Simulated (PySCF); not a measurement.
Isomers of C5H11NSi. Computed with TDDFT CAM-B3LYP/def2-SVPD, vertical, gas phase, core orbitals frozen in the response in PySCF 2.14.0, density-fitted response routines. Geometries: GFN2-xTB; one conformer of each isolated species. Triplets are in the Tamm–Dancoff approximation.

A. `CN([SiH3])[C@]12C[C@H]1C2`
B. `CN[C@H]1C=CC[SiH2]1`
C. `C=C1[C@H](N(C)C)[SiH2]1`
D. `[H]/N=C/[SiH2]C1CCC1`

Lowest singlet levels (six at most, fewer where fewer were computed) with oscillator strengths:

1. 5.87 eV (f 0.000); 6.35 eV (f 0.027); 6.70 eV (f 0.000); 6.97 eV (f 0.026); 7.02 eV (f 0.009); 7.16 eV (f 0.001); T1 5.71 eV
2. 4.39 eV (f 0.002); 6.59 eV (f 0.007); 6.86 eV (f 0.002); 7.19 eV (f 0.023); 7.63 eV (f 0.042); 7.67 eV (f 0.001); T1 3.57 eV
3. 4.71 eV (f 0.002); 5.52 eV (f 0.067); 5.78 eV (f 0.022); 6.00 eV (f 0.004); 6.37 eV (f 0.026); 6.57 eV (f 0.027); T1 4.13 eV
4. 5.59 eV (f 0.023); 6.04 eV (f 0.005); 6.37 eV (f 0.009); 6.64 eV (f 0.005); 6.82 eV (f 0.004); 6.95 eV (f 0.021); T1 4.43 eV

Task: Which spectrum belongs to which structure?

Result: 1 = A, 2 = D, 3 = C, 4 = B.
- A: S1 at 5.87 eV, HOMO→LUMO (64%), HOMO→LUMO+1 (28%); Löwdin shares by element: HOMO nitrogen 48%, carbon 22% or more (atoms not listed hold the other 30%); LUMO silicon 34%, carbon 12% or more, hydrogen 11% or more (atoms not listed hold the other 43%); HOMO -7.65 and LUMO 1.20 eV.
- B: S1 at 5.59 eV, HOMO→LUMO (58%), HOMO→LUMO+1 (34%); Löwdin shares by element: HOMO nitrogen 50%, carbon 26% or more (atoms not listed hold the other 24%); LUMO carbon 31% or more, silicon 20% (atoms not listed hold the other 49%); HOMO -7.49 and LUMO 1.20 eV.
- C: S1 at 4.71 eV, HOMO→LUMO (82%), HOMO-1→LUMO (12%); Löwdin shares by element: HOMO nitrogen 46%, carbon 17% or more, silicon 8% (atoms not listed hold the other 29%); LUMO carbon 59% or more, silicon 13% (atoms not listed hold the other 28%); HOMO -7.44 and LUMO 0.59 eV.
- D: S1 at 4.39 eV, HOMO→LUMO (94%); Löwdin shares by element: HOMO nitrogen 45%, carbon 21% or more, silicon 9%, hydrogen 8% or more (atoms not listed hold the other 17%); LUMO nitrogen 36%, carbon 36% or more, silicon 12%, hydrogen 6% or more; HOMO -8.44 and LUMO 0.45 eV.

Without π bonds the low states are Rydberg-like; a valence basis with one diffuse set may place them up to an eV too high.

Run times: 4 timed runs behind this (TDDFT CAM-B3LYP/def2-SVPD; inputs of 18 atoms) took 87 s to 1.8 min of wall time each, on one thread of Arm Neoverse N1 or Arm Neoverse V1. The hosts were shared with other jobs.
